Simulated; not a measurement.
A set of 12 reactions (redistribution), with CCSD(T)/CBS values in kJ/mol:

| reaction | ΔE |
| --- | --- |
| `CC(C)[O][Sn][OH]` + `[NH2][Ge][Cl]` → `[NH2][Sn][OH]` + `CC(C)[O][Ge][Cl]` | 10.8 |
| `CC(C)[O][Sn][OH]` + `[SH][Sn][SH]` → `[OH][Sn][SH]` + `CC(C)[O][Sn][SH]` | 3.0 |
| `C[O][Ti]1234([F])([N](C)C)[C@H]5[C@@H]1[C@@H]2[C@@H]3[C@H]54` + `CN(C)[Si](O)(O)O` → `C[N](C)[Ti]1234([F])([N](C)C)[C@H]5[C@@H]1[C@@H]2[C@@H]3[C@H]54` + `CO[Si](O)(O)O` | -9.8 |
| `CC(C)[O][Sn][OH]` + `[F][Sn]([F])([F])[SH]` → `CC(C)[O][Sn][SH]` + `[OH][Sn]([F])([F])[F]` | 9.8 |
| `C[O][Ti]1234([F])([N](C)C)[C@H]5[C@@H]1[C@@H]2[C@@H]3[C@H]54` + `[O]=[W]([OH])([F])([F])[Cl]` → `C[O][Ti]1234([OH])([N](C)C)[C@H]5[C@@H]1[C@@H]2[C@@H]3[C@H]54` + `[O]=[W]([F])([F])([F])[Cl]` | 29.4 |
| `C[O][Ti]1234([F])([N](C)C)[C@H]5[C@@H]1[C@@H]2[C@@H]3[C@H]54` + `C[Se]B(Cl)Cl` → `C[O][Ti]1234([Cl])([N](C)C)[C@H]5[C@@H]1[C@@H]2[C@@H]3[C@H]54` + `C[Se]B(F)Cl` | -65.6 |
| `[Cl][Hf]12345678([Cl])([C@H]9[C@@H]1[C@@H]2[C@@H]3[C@H]94)[C@H]1[C@@H]5[C@@H]6[C@@H]7[C@H]18` + `[NH2][Hf]([F])([Cl])[Cl]` → `[F][Hf]12345678([Cl])([C@H]9[C@@H]1[C@@H]2[C@@H]3[C@H]94)[C@H]1[C@@H]5[C@@H]6[C@@H]7[C@H]18` + `[NH2][Hf]([Cl])([Cl])[Cl]` | 13.6 |
| `[CH3][In]([Cl])[N]=C=O` + `C[O][SnH3]` → `C[O][In]([CH3])[Cl]` + `O=C=[N][SnH3]` | 4.0 |
| `CC(C)[O][Sn][OH]` + `[OH][Hf]([OH])([F])[Cl]` → `[OH][Sn][Cl]` + `CC(C)[O][Hf]([OH])([OH])[F]` | -38.9 |
| `[CH3][In]([Cl])[N]=C=O` + `CNP` → `C[NH][In]([CH3])[Cl]` + `O=C=NP` | 45.4 |
| `CC(C)[O][Sn][OH]` + `BO` → `[OH][Sn][OH]` + `BOC(C)C` | -17.0 |
| `[CH3][In]([Cl])[N]=C=O` + `ClBBr` → `[CH3][In]([Cl])[Br]` + `O=C=NBCl` | -93.2 |

Isolated molecules relaxed with PBE0-D4/def2-TZVP; ΔE leaves out vibrations. CBS: MP2 limit from def2 TZ/QZ plus the TZ coupled-cluster correction, frozen cores. This one scheme is used for every species. Functionals use def2-TZVPP. B3LYP here is the variant with VWN-RPA as its local correlation; programs differ in this. def2 core potentials past Kr. For Br, Ge, Hf, In, Se, Sn, Ti, W outer-core shells are correlated without core-valence functions, which leaves a few kJ/mol of doubt a bond. Scalar relativity is left out up to krypton. One conformer a species, not always the lowest.

(1) Give the mean, mean absolute and largest difference (level minus CCSD(T)/CBS, kJ/mol) for: PBE-D4, B3LYP-D4, ωB97X-V, B2PLYP, PBE, r2SCAN, B3LYP, HF/def2-TZVPP, SCS-MP2/def2-TZVPP, CCSD(T)/def2-TZVPP, HF/def2-QZVPP, SCS-MP2/def2-QZVPP, MP2/CBS(def2), CCSD/CBS(def2). (Best estimate.)

The largest T1 diagnostic in the set is 0.022, for `C[O][Ti]1234([Cl])([N](C)C)[C@H]5[C@@H]1[C@@H]2[C@@H]3[C@H]54` (customary mark 0.02).

CCSD(T)/CBS is a level of theory with its own doubt, and the functionals carry their triple-zeta basis error, so these figures describe this set and don't rank the functionals.

Results:

(1) The program gave:
| level | mean | mean absolute | largest |
| --- | --- | --- | --- |
| PBE-D4 | 0.6 | 5.1 | 15.1 |
| B3LYP-D4 | -0.2 | 4.9 | -15.7 |
| ωB97X-V | 2.1 | 4.3 | 16.0 |
| B2PLYP | -0.6 | 3.4 | 10.0 |
| PBE | 0.7 | 6.3 | 18.4 |
| r2SCAN | 0.2 | 4.6 | -12.4 |
| B3LYP | -0.2 | 7.4 | 20.8 |
| HF/def2-TZVPP | 1.3 | 9.6 | 29.1 |
| SCS-MP2/def2-TZVPP | 0.0 | 1.4 | 3.6 |
| CCSD(T)/def2-TZVPP | 0.1 | 1.3 | 2.8 |
| HF/def2-QZVPP | 1.1 | 9.4 | 28.1 |
| SCS-MP2/def2-QZVPP | -0.1 | 1.2 | 4.4 |
| MP2/CBS(def2) | -0.6 | 2.7 | 9.1 |
| CCSD/CBS(def2) | 0.8 | 2.4 | 6.4 |

Wall-clock times of runs on species here (4 to 30 atoms): PBE-D4/def2-TZVPP single point (39 runs), 0.7 to 11 s each on 2 to 11 threads, plus one NVIDIA H100 GPU for 12 of the runs; B3LYP-D4/def2-TZVPP single point (39 runs), 0.85 to 18 s each on 2 to 11 threads, plus one NVIDIA H100 GPU for 12 of the runs; wB97X-V/def2-TZVPP single point (39 runs), 2 to 14 s each on 2 to 11 threads, plus one NVIDIA H100 GPU for 12 of the runs; PBE0-D4/def2-TZVP relaxation (39 runs), 3.9 s to 2.4 min each on 2 to 11 threads, plus one NVIDIA H100 GPU for 12 of the runs; CCSD(T)/def2-QZVPP single point (3 runs), 7 to 78 s each on 2 to 4 threads, plus one NVIDIA H100 GPU for one of the runs; PBE0-D4/def2-TZVP vibrational analysis (26 runs), 13 s to 3.6 min each on 2 to 4 threads, plus one NVIDIA H100 GPU for one of the runs. They ran on various AMD EPYC, Arm Neoverse and Intel Xeon processors (where recorded). Some hosts and some GPUs were shared, and the program was a development build.
